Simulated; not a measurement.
The gradient vanishes at this geometry of [PbH3]+ (point group D3h).

```xyz
4

Pb     0.0000     0.0000     0.0000
H     -0.8661     0.0000     1.5001
H     -0.8661     0.0000    -1.5001
H      1.7321     0.0000     0.0000
```
Charge +1, spin multiplicity 1.

Minimum or saddle, according to PBE0-D3(BJ)/def2-TZVP with def2 ECPs, restricted as run?

Minimum. Vibrational wavenumbers (cm⁻¹): 576, 576, 687, 1903, 1971, 1971. The finite-difference Hessian keeps the D3 coordination weights fixed. Spin–orbit coupling is left out, which matters for heavy atoms.
